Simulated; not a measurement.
Values are calculated unless marked as measured or tabulated.
All-electron atom: the lawrencium ion Lr89+ in [Ne] 3s2 3p2.

Level of theory: Dirac Kohn-Sham, PBE, spin-unpolarised, spherical densities, finite nucleus; open shells fill j = l - 1/2 first; Fermi nuclear charge, rms radius 5.95 fm (estimated from 0.836 A^(1/3) + 0.57 fm) (a radial shooting solver on a logarithmic mesh with Libxc functionals).

Energy parts (hartree):
part                       energy
total                 -26168.5088
kinetic                37429.6503
electron-nucleus      -65134.8333
Hartree                 1795.1628
exchange-correlation    -258.4886

Orbitals (lengths in bohr, moments of r in powers of bohr):
orbital,occ.,eigenvalue (hartree),<r^2>,<r>,small-component weight
1s1/2,2,-5974.000,0.0001869,0.01143,1.67e-01
2s1/2,2,-1428.255,0.002646,0.04660,4.09e-02
2p1/2,2,-1399.729,0.001760,0.03695,4.11e-02
2p3/2,4,-1143.306,0.002857,0.04845,3.32e-02
3s1/2,2,-573.0157,0.01553,0.1160,1.61e-02
3p1/2,2,-562.5239,0.01352,0.1072,1.60e-02
3p3/2,0,-491.9004,0.01804,0.1246,1.39e-02

The highest occupied level is 3p1/2 at -15307.1 eV. For comparison, the ionisation energy in NIST's Atomic Spectra Database is 15300 eV (theoretical). In exact Kohn-Sham theory the highest level is minus the ionisation energy, but local and semilocal functionals leave it too shallow, through self-interaction and a potential that decays too fast; potentials with the right tail come closer. The density falls to 0.001 e/bohr^3 at r = 0.37 bohr. Summed over all electrons, <r^2> = 0.07872 bohr^2, which gives a Langevin (diamagnetic) susceptibility term of -0.0623 x 10^-6 cm^3/mol.

Beside tabulated values, note that spin-unpolarised runs miss the spin-polarisation part of the exchange energy of open shells.

Run time: the run behind this took 0.05 s of wall time on one thread (processor not recorded).
